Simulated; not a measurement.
Values are calculated unless marked as measured or tabulated.
Ta23+, configuration [Ar] 3d10 4s2 4p5.5 4d10 4f4 5s0.5 (fractional occupations, a model configuration).

Code: a radial shooting solver on a logarithmic mesh with Libxc functionals. Model: scalar-relativistic Kohn-Sham, HCTH/407, spin-unpolarised, spherical densities, point nucleus.

Energy parts (eV):
| part | energy |
|---|---|
| total | -418588.66 |
| kinetic | 460553.96 |
| electron-nucleus | -997871.00 |
| Hartree | 126768.70 |
| exchange-correlation | -8040.32 |

Orbitals (lengths in bohr, moments of r in powers of bohr; r(90%) holds 90 % of the orbital's charge):
| orbital | occ. | eigenvalue (eV) | <r^2> | <r> | r(90%) |
|---|---|---|---|---|---|
| 1s | 2 | -68059.00 | 0.0004788 | 0.01867 | 0.0340 |
| 2s | 2 | -12287.82 | 0.007377 | 0.07897 | 0.122 |
| 2p | 6 | -10858.89 | 0.006084 | 0.07057 | 0.115 |
| 3s | 2 | -3362.825 | 0.04775 | 0.2044 | 0.299 |
| 3p | 6 | -2937.458 | 0.04836 | 0.2043 | 0.305 |
| 3d | 10 | -2442.376 | 0.04006 | 0.1850 | 0.287 |
| 4s | 2 | -1201.889 | 0.2186 | 0.4408 | 0.628 |
| 4p | 5.5 | -1055.107 | 0.2404 | 0.4609 | 0.662 |
| 4d | 10 | -869.2633 | 0.2575 | 0.4742 | 0.697 |
| 4f | 4 | -665.0912 | 0.2530 | 0.4683 | 0.714 |
| 5s | 0.5 | -583.5177 | 0.7812 | 0.8376 | 1.17 |
| 5p | 0 | -527.0401 | 0.8802 | 0.8878 | 1.24 |
| 6s | 0 | -350.8586 | 2.056 | 1.359 | 1.87 |

The highest occupied level is 5s at -583.52 eV. Summed over all electrons, <r^2> = 6.575 bohr^2, which gives a Langevin (diamagnetic) susceptibility term of -5.21 x 10^-6 cm^3/mol.

Cost: the calculation behind this took 0.13 s on one thread of Arm Neoverse V2. The host was shared with other jobs.
